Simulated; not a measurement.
## (OCH3SiO1.5)8 cube (charge 0, multiplicity 1)

Calculation: PBE0-D3(BJ)/def2-SVP // PBE-D3(BJ)/def2-SVP run with an electronic-structure code.

```yaml
HOMO: -8.34 eV
dipole_moment: 3.90 D
LUMO: 0.08 eV
HOMO–LUMO gap: 8.42 eV
vertical ionisation energy (Delta-SCF): 9.46 eV
total_energy: -4136.3038 Ha
```

```xyz
60

Si     2.1703     0.2702     1.4486
Si    -0.0677     2.4757     1.6202
Si    -2.2461     0.2183     1.6771
Si    -0.0217    -1.9970     1.4839
Si     2.0108     0.3946    -1.6923
Si    -0.2426     2.5736    -1.5216
Si    -2.4071     0.3174    -1.4711
Si    -0.1575    -1.8912    -1.6370
O      1.4020     1.7080     1.6811
O      1.2195    -0.9971     1.9410
O      2.5406     0.0609    -0.1549
O     -1.2252     1.4173     2.1610
O     -0.4045     2.9601     0.0825
O     -1.4748    -1.2515     1.6988
O     -2.7826     0.4988     0.1335
O      0.1957    -2.4078    -0.1104
O      1.2342     1.8465    -1.7335
O      0.9976    -0.8284    -2.1725
O     -1.4467     1.5502    -1.9927
O     -1.6332    -1.1370    -1.6707
O      3.5466     0.3127     2.3512
C      4.4706    -0.7610     2.3999
H      4.0042    -1.6898     2.7997
H      5.3033    -0.4738     3.0728
H      4.8950    -0.9863     1.3955
O     -0.0357     3.8253     2.5560
C      0.2229     3.7879     3.9525
H     -0.5447     3.1925     4.4945
H      0.1966     4.8271     4.3366
H      1.2246     3.3560     4.1715
O     -3.5087     0.2022     2.7302
C     -4.5293    -0.7829     2.6988
H     -5.1475    -0.7026     1.7762
H     -5.1918    -0.6245     3.5731
H     -4.1116    -1.8125     2.7538
O     -0.0341    -3.3542     2.4131
C      1.0101    -4.3144     2.3956
H      1.1942    -4.7049     1.3702
H      0.7147    -5.1602     3.0484
H      1.9627    -3.8914     2.7872
O      3.2888     0.4993    -2.7239
C      4.1883    -0.5752    -2.9430
H      4.7473    -0.8383    -2.0170
H      4.9210    -0.2647    -3.7146
H      3.6628    -1.4873    -3.3049
O     -0.3604     3.9259    -2.4438
C      0.4883     5.0529    -2.2748
H      0.4316     5.4571    -1.2398
H      0.1587     5.8422    -2.9793
H      1.5488     4.8023    -2.4991
O     -3.7785     0.3527    -2.3787
C     -4.8513    -0.5549    -2.1891
H     -4.5293    -1.6115    -2.3266
H     -5.6352    -0.3281    -2.9391
H     -5.3001    -0.4542    -1.1752
O     -0.1827    -3.2269    -2.5988
C     -0.4674    -3.1588    -3.9882
H     -1.4742    -2.7256    -4.1807
H     -0.4447    -4.1882    -4.3986
H      0.2851    -2.5460    -4.5327
```
Charge 0, spin multiplicity 1.
